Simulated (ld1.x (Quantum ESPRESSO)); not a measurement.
**PW91 PAW dataset for plutonium, scalar-relativistic all-electron reference.**

```json
{
  "Element": "Pu (Z = 94)",
  "Generator": "ld1.x (Quantum ESPRESSO) 7.5",
  "Type": "PAW",
  "Functional": "PW91",
  "Relativity": "scalar-relativistic",
  "Frozen core": "[Xe] 4f14 5d10",
  "Valence charge": "16",
  "Reference configuration": "5f6 6s2 6p6 6d0 7s1 7p1",
  "Partial waves": "6s (bound): rcut 1.90, rcutus 2.50 bohr; 7s (bound): rcut 1.90, rcutus 2.50 bohr; 6p (bound): rcut 3.20, rcutus 3.45 bohr; 7p (bound): rcut 3.20, rcutus 3.45 bohr; 6d (bound, empty): rcut 3.45, rcutus 3.75 bohr; 6d channel at 3.55 Ry: rcut 3.45, rcutus 3.75 bohr; 5f (bound): rcut 1.80, rcutus 1.95 bohr; 5f channel at 2.4 Ry: rcut 1.80, rcutus 1.95 bohr",
  "Local potential": "all-electron potential smoothed inside 2.30 bohr (lloc = -1)",
  "Core correction": "a·sin(br)/r model core, default radius (ld1.x builds one for every PAW set, though the input has nlcc=.false.)",
  "Augmentation charge": "PSQ, radius 2.00 bohr"
}
```

All-electron outer shells of the reference configuration (PW91, scalar-relativistic, ld1.x):

```csv
shell,level (eV),outermost node (bohr),outermost maximum (bohr)
5p,-224.55,0.39,0.67
5d,-107.51,0.41,0.76
6s,-50.64,0.75,1.29
6p,-23.99,0.85,1.56
7s,-4.84,1.69,3.38
5f,-3.52,0.42,0.99
6d,-2.49,1.03,2.42
7p,-1.69,2.17,5.05
```

(1) Does this generation succeed?

## Answers

(1) No. ld1.x (Quantum ESPRESSO) 7.5 stopped with "compute_q_3bess: problem with the q_i coefficients": no Bessel wave vectors were found for the pseudised augmentation function at its matching radius. Before that it printed "qmax not found".

Time and hardware: the run behind this lasted 1.5 s of wall time on one thread (processor not recorded).
